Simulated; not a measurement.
Yb IV, configuration [Xe] 4f13 (the NIST ground configuration). Calculated with a radial shooting solver on a logarithmic mesh with Libxc functionals: scalar-relativistic Kohn-Sham, PW91, spin-polarised, spherical densities, finite nucleus; open shells are filled with parallel spins first (spin-orbit coupling, left out, can overturn this in heavy ions); Fermi nuclear charge, rms radius 5.3108 fm.

Unscreened Slater integrals over Kohn-Sham orbitals (eV). They are taken over the spin-up orbitals.

integral,value
"F0(4f,4f)",34.852
"F2(4f,4f)",16.356
"F4(4f,4f)",10.221
"F6(4f,4f)",7.3418
"F0(4f,5p)",21.305
"F2(4f,5p)",7.1079
"G2(4f,5p)",3.6281
"G4(4f,5p)",2.8018
"F0(4f,5s)",24.117
"G3(4f,5s)",4.3438
"F0(5p,5p)",17.655
"F2(5p,5p)",9.5176
"F0(5p,5s)",18.947
"G1(5p,5s)",12.617
"F0(5s,5s)",20.659

Derived for the open shells (J is the average intra-shell exchange parameter used in DFT+U). 4f: F4/F2 = 0.625, F6/F2 = 0.449, J = (286 F2 + 195 F4 + 250 F6)/6435 = 1.322 eV.

The run behind this took 0.26 s (wall time) on one thread of Arm Neoverse V2. The host was shared, so the time is rough.
